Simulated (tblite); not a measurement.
Species: C₅H₁₀SSi.
Cartesian coordinates in Å at the GFN2-xTB level; atoms count from 1:
```xyz
17
C5H10SSi angstrom
S      2.3950   -0.8456   -0.8583
C      0.7527   -0.2577   -0.3135
C     -0.0473   -1.2803    0.4835
Si    -1.6387   -0.2541    0.7794
C     -0.7677    1.1273   -0.1992
C     -0.1801    0.3245   -1.3755
C      0.6431    1.0839    0.4168
H      2.8703   -1.0132    0.3742
H     -0.1973   -2.1886   -0.0990
H      0.4809   -1.5621    1.3950
H     -1.8600    0.0854    2.1837
H     -2.8204   -0.7863    0.1062
H     -1.2187    2.0942   -0.4012
H      0.3505    0.9535   -2.0895
H     -0.8207   -0.3754   -1.9102
H      0.7441    1.0683    1.5019
H      1.3071    1.8379   -0.0042
```

Level: GFN2-xTB in tblite, geometry and Hessian alike; calculated harmonic values, unscaled, isolated species. The method is semi-empirical: single wavenumbers can be off by several per cent or more. Modes of hydrogen on silicon and sulfur can be 10 to 20 % off. One conformer, not necessarily the lowest.

Harmonic wavenumbers (cm⁻¹): 147.9, 175.1, 221.8, 293.1, 353.0, 384.3, 440.9, 496.2, 519.3, 529.8, 619.1, 699.7, 744.3, 764.3, 787.6, 809.9, 851.3, 919.1, 934.3, 974.9, 980.3, 1001.8, 1022.4, 1038.8, 1102.2, 1153.7, 1192.0, 1202.3, 1205.7, 1219.7, 1225.3, 1257.1, 1480.6, 1488.3, 1508.6, 2285.8, 2296.6, 2429.6, 2974.3, 2981.8, 2985.9, 2997.7, 2998.9, 3001.6, 3010.7.

A = 3850, B = 1323, C = 1187 MHz; mass 130.027 u (most abundant isotopes); point group C1, symmetry number 1.

Problem. What is the zero-point energy?

Solution. Half the sum of the wavenumbers: 28854 cm⁻¹ = 82.50 kcal/mol.

Problem. Give the ideal-gas entropy at 298.15 K and 1 bar in the rigid-rotor, harmonic-oscillator model (classical rotation).

Solution. Translation 40.53, rotation 28.37, vibration 16.25: S = 85.1 cal/(mol K).

Problem. And Cp and H(298.15 K) − H(0)?

Solution. Cp = 33.20 cal/(mol K), of which vibrations give 25.25 (their classical limit is 45 R = 89.4); H(298.15 K) − H(0) = 5.45 kcal/mol without the zero-point energy, 3.08 from vibrations.

Problem. What must be added to the electronic energy to get the Gibbs energy at 298.15 K and 1 bar?

Solution. ZPE + [H(298.15 K) − H(0)] − T·S = 82.50 + 5.45 − 25.38 = 62.57 kcal/mol.

Problem. How do the functions run with temperature in this model?

Solution. 
```tsv
T (K)	S (cal/(mol K))	Cp (cal/(mol K))	H − H(0) (kcal/mol)	G − H(0) (kcal/mol)	ln q(vib)
100	62.3	12.9	0.95	-5.28	0.28
200	74.2	22.6	2.71	-12.12	1.42
300	85.3	33.4	5.51	-20.10	3.01
500	106.9	51.5	14.12	-39.35	6.87
800	135.0	67.7	32.22	-75.78	13.05
1000	150.9	74.5	46.47	-104.40	17.03
```

q(vib) and H(0) count from the zero-point level.

Problem. Which modes carry the vibrational entropy at 298.15 K?

Solution. 147.9 cm⁻¹: 2.70; 175.1 cm⁻¹: 2.38; 221.8 cm⁻¹: 1.94; 293.1 cm⁻¹: 1.46; 353.0 cm⁻¹: 1.15; 384.3 cm⁻¹: 1.02 cal/(mol K); the other 39 give 5.59 together.

Hindered rotation and anharmonicity are outside this model. Other conformers, if any are populated, would add a mixing term that is left out. The structure is chiral; the term R ln 2 for an equal mix with its mirror image is left out.

Run time: the GFN2-xTB harmonic vibrations run behind this (17 atoms in its input) took 1.1 s (wall time) on one thread of Arm Neoverse N1. The host was shared with other jobs, which can slow a run.
